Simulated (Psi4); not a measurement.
Cl4Ge, charge -1, doublet, geometry from GFN2-xTB of the parent state, triplet GeCl4, not relaxed for the anion (a state made from the parent by changing its charge; the spin is typed, not shown lowest) (a gas-phase anion, which may not be bound at this level).

Psi4 was given this input:
```
memory 2 GB

molecule {
-1 2
Cl   -0.55196530   -1.48824049   -1.97305168
Ge   -0.28089469   -0.23175313    0.12175552
Cl    1.94101718   -0.52392143    0.20795236
Cl   -0.42264221    1.77666194   -0.86610129
Cl   -0.43766672    0.67174117    2.40201375
}

set {
  basis def2-tzvp
  reference uks
}

energy('tpss')
print_variables()
```

### Question
What does this run give for the nuclear repulsion energy, total energy, number of basis functions, <S^2>?

### Answer

| Item | Result |
|---|---|
| nuclear repulsion energy | 743.7193 Eh |
| total energy | -3918.149837 Ha |
| number of basis functions | 196 |
| <S^2> | 0.753 |

A gas-phase anion may not be bound at this level; its values then depend on the basis.

These values belong to the state on which the SCF converged, which isn't shown to be the lowest.
